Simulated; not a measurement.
The same group exchange along the group B, Al, Ga.

Program: an electronic-structure code. Geometries: PBE0-D4/def2-TZVP. ΔE: electronic, gas phase. CBS: MP2 limit from def2 TZ/QZ plus the TZ coupled-cluster correction, frozen cores. Double bonds are as drawn, so ΔE can hold a change between cis and trans. DFT in def2-TZVPP. B3LYP here is the variant with VWN-RPA as its local correlation; programs differ in this. For Ga, Se outer-core shells are correlated without core-valence functions, which leaves a few kJ/mol of doubt a bond. Scalar relativity is left out up to krypton. Each species was taken in one conformer, which may not be the lowest.

```tsv
reaction	MP2/CBS(def2) (kJ/mol)	ωB97M-V (kJ/mol)	B3LYP-D4 (kJ/mol)
`CB(C)[SeH]` + `C=C(C)O` → `C/C(O)=C\[SeH]` + `CBC`	142	136	136
`[CH3][Al]([CH3])[SeH]` + `C=C(C)O` → `C/C(O)=C\[SeH]` + `[CH3][AlH][CH3]`	189	185	183
`[CH3][Ga]([CH3])[SeH]` + `C=C(C)O` → `C/C(O)=C\[SeH]` + `[CH3][GaH][CH3]`	179	173	176
```

Question: Give the CCSD(T)/CBS values in the same order. (An estimate is asked.)

Answer: Computed: 141, 188, 178 kJ/mol.

Largest T1 diagnostic: 0.012, for `C=C(C)O`.

Wall-clock times of runs on species here (10 to 11 atoms): PBE0-D4/def2-TZVPP single point (8 runs), 1.4 to 4.3 s each; PBE0-D4/def2-TZVP vibrational analysis (7 runs), 61 s to 3.7 min each. They ran on 2 to 4 threads of Arm Neoverse V1 or Arm Neoverse V2 (where recorded). Some hosts were shared, so the times are rough. The program was a development build.
